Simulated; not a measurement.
The numbers below are computed, except where a source is named.
Minus the highest occupied eigenvalue as an estimate of the ionisation energy, U40+ to U59+. The LB94 potential has the -1/r tail that LDA and GGA lack but no energy functional. Level of theory: non-relativistic Kohn-Sham, LB94 model potential, spin-polarised, spherical densities, point nucleus; open shells are filled with parallel spins first (spin-orbit coupling, left out, can overturn this in heavy ions); relativity is left out, which matters for an element this heavy (a radial shooting solver on a logarithmic mesh with Libxc functionals).

species,configuration,HOMO,-e(HOMO) (eV),<r> (bohr),"IE, NIST (eV)",kind
U40+,[Kr] 4d10 4f6,4f up,1856.9,0.309,1830,theory
U41+,[Kr] 4d10 4f5,4f up,1928.7,0.306,1910,theory
U42+,[Kr] 4d10 4f4,4f up,2001.4,0.304,1990,theory
U43+,[Kr] 4d10 4f3,4f up,2075.1,0.301,2070,theory
U44+,[Kr] 4d10 4f2,4f up,2149.8,0.298,2140,theory
U45+,[Kr] 4d10 4f1,4f up,2225.3,0.295,2220,theory
U46+,[Kr] 4d10,4d,2584.7,0.323,2578,theory
U47+,[Kr] 4d9,4d down,2654.8,0.321,2646,theory
U48+,[Kr] 4d8,4d down,2725.5,0.319,2718,theory
U49+,[Kr] 4d7,4d down,2796.7,0.317,2794,theory
U50+,[Kr] 4d6,4d down,2868.5,0.315,2867,theory
U51+,[Kr] 4d5,4d up,2951.8,0.314,2938,theory
U52+,[Kr] 4d4,4d up,3025.0,0.312,3073,theory
U53+,[Kr] 4d3,4d up,3098.7,0.310,3147,theory
U54+,[Kr] 4d2,4d up,3173.0,0.309,3228,theory
U55+,[Kr] 4d1,4d up,3247.8,0.307,3301,theory
U56+,[Kr],4p,3531.3,0.320,3602,theory
U57+,[Ar] 3d10 4s2 4p5,4p down,3603.8,0.318,3675,theory
U58+,[Ar] 3d10 4s2 4p4,4p down,3676.7,0.317,3753,theory
U59+,[Ar] 3d10 4s2 4p3,4p up,3757.1,0.316,3827,theory

Reference values: NIST Atomic Spectra Database (exp. = measured, semi-emp. = semi-empirical, theory = theoretical value adopted there). Relativity is left out here, which matters for elements this heavy. Open shells are spherical and high-spin; term and fine-structure splittings are not resolved.

Timing: 20 timed runs behind this took 0.12 to 0.17 s of wall time each (median 0.15 s), on one thread (processor not recorded).
